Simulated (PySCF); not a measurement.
Input for PySCF:
```python
from pyscf import gto, scf, dft, solvent

mol = gto.Mole()
mol.atom = '''
    O     0.560092   -0.027472    1.431516
    P     0.036919   -0.004778   -0.027295
    O     1.183338   -0.001208   -1.028308
    O    -0.883078   -1.236457   -0.228002
    O    -0.824006    1.274914   -0.217024
    H     1.072586    0.706419    1.788332
    H    -0.575680   -2.126951   -0.025647
    H    -1.341446    1.413981   -1.018716
'''
mol.basis = '6-31g'
mol.charge = 1
mol.spin = 1
mol.verbose = 4
mol.build()

mf = dft.UKS(mol)
mf.xc = 'm062x'
mf = mf.PCM()
mf.with_solvent.method = 'IEF-PCM'
mf.with_solvent.eps = 1.8819
mf.with_solvent.vdw_scale = 1.4
mf.kernel()
```

Predict the Mulliken (on the basis functions themselves) charges in atom order from M062X/6-31G, IEF-PCM(n-hexane) run with PySCF.

O1 -0.66, P2 1.58, O3 -0.20, O4 -0.66, O5 -0.64, H6 0.52, H7 0.53, H8 0.53

What HOMO energy does M062X/6-31G, IEF-PCM(n-hexane) give?

-16.16 eV

What total energy does M062X/6-31G, IEF-PCM(n-hexane) give?

-643.346011 Ha

Predict the nuclear repulsion energy from M062X/6-31G, IEF-PCM(n-hexane).

282.1045 Eh

These values belong to the state on which the SCF converged, which isn't shown to be the lowest.
